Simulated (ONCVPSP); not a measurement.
## Cutoff test, astatine, ONCV

- Element: astatine
- Generator: ONCVPSP 4.0.1
- Type: optimised norm-conserving Vanderbilt (ONCV)
- Functional: revPBE
- Relativity: scalar-relativistic
- Frozen core: [Xe] 4f14
- Valence charge: 17
- Reference configuration: 5d10 6s2 6p5
- Partial waves: 6s: rc 1.55 bohr, ncon 4, nbas 8, qcut 3.5 1/bohr, 3 projectors, debl 3.4 Ha; 6p: rc 2.30 bohr, ncon 5, nbas 8, qcut 4.3 1/bohr, 1 projector; 5d: rc 1.10 bohr, ncon 4, nbas 7, qcut 9.6 1/bohr, 2 projectors, debl 1.5 Ha
- Local potential: polynomial inside 1.05 bohr (lpopt 5, dvloc0 1 Ha)
- Core correction: Teter function, fcfact 1.75, rcfact 1.2

Q: For each optimised wave give the share of its norm inside rc, the residual kinetic energy above qcut (Ha) and the cutoffs (Ha) for errors of 10, 1, 0.1 and 0.01 mHa per electron.

A:

```csv
wave,norm inside rc,residual KE,10 mHa,1 mHa,0.1 mHa,0.01 mHa
6s,0.266,8.3e-03,5.9,25.1,70.5,99.7
s projector 2,0.086,9.3e-02,31.8,91.5,104.8,143.4
s projector 3,0.058,4.4e-01,30.5,121.3,139.5,203.6
6p,0.416,1.9e-04,4.9,7.7,10.1,26.8
5d,0.532,3.5e-04,23.1,30.8,99.4,139.8
d projector 2,0.003,3.0e-06,9.6,17.6,23.7,29.9
```

The occupied waves need 31 Ha and 99 Ha for 1 and 0.1 mHa. Rows with under 1 % of the norm inside rc give no meaningful cutoff. Note: ghosts flagged at negative energy: s at -283.6 eV, s at -152.6 eV, p at -174.0 eV; GHOST(+) flagged for s at 595.3 eV. A true bound ghost makes a file unfit for plane-wave use. 1 of 4 tests not solved or not reliable.

Run time: the ONCVPSP run behind this needed 6.8 s of wall time on one thread (processor not recorded).
